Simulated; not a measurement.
All-electron atom: No C in [He] 2s1. Calculated with a radial shooting solver on a logarithmic mesh with Libxc functionals: scalar-relativistic Kohn-Sham, LDA (Slater exchange, VWN5 correlation), spin-polarised, spherical densities, finite nucleus; open shells are filled with parallel spins first (spin-orbit coupling, left out, can overturn this in heavy ions); Fermi nuclear charge, rms radius 5.9 fm (estimated from 0.836 A^(1/3) + 0.57 fm).

Normalised radial functions P(r) = r R(r), r in bohr:

```
   r/bohr * 1s down, o 2s up, + 2s down (the largest magnitude, 8.1, reaches the edge; | marks zero, & curves that meet)
0.0008561                             |    &      *
 0.001029                             |     &       *
 0.001237                             |     &        *
 0.001487                             |      &         *
 0.001787                             |      &          *
 0.002148                             |       &           *
 0.002582                             |       &             *
 0.003104                             |        &             *
 0.003731                             |        &               *
 0.004485                             |        &                *
  0.00539                             |        &                 *
 0.006479                             |       &                  *
 0.007788                             |      &                   *
 0.009362                             |    &                    *
  0.01125                             |  &                    *
  0.01353                             &                     *
  0.01626                          &  |                  *
  0.01954                      &      |              *
  0.02349                   &         |          *
  0.02824                &            |       *
  0.03394              &              |    *
   0.0408             &               |  *
  0.04904              &              |*
  0.05895                &            |*
  0.07085                    &        *
  0.08517                       &     *
   0.1024                          &  *
   0.1231                            &*
   0.1479                            &*
```

1s down: eigenvalue -165204 eV, 0 radial nodes, <r> = 0.0116 bohr, 90 % of the charge inside 0.0217 bohr. 2s up: eigenvalue -42526 eV, 1 radial node at r = 0.0137 bohr, <r> = 0.0471 bohr, 90 % of the charge inside 0.0737 bohr. 2s down (empty): eigenvalue -42355 eV, 1 radial node at r = 0.0137 bohr, <r> = 0.0471 bohr, 90 % of the charge inside 0.0737 bohr.

Timing: the calculation behind this took 0.04 s on one thread (processor not recorded).
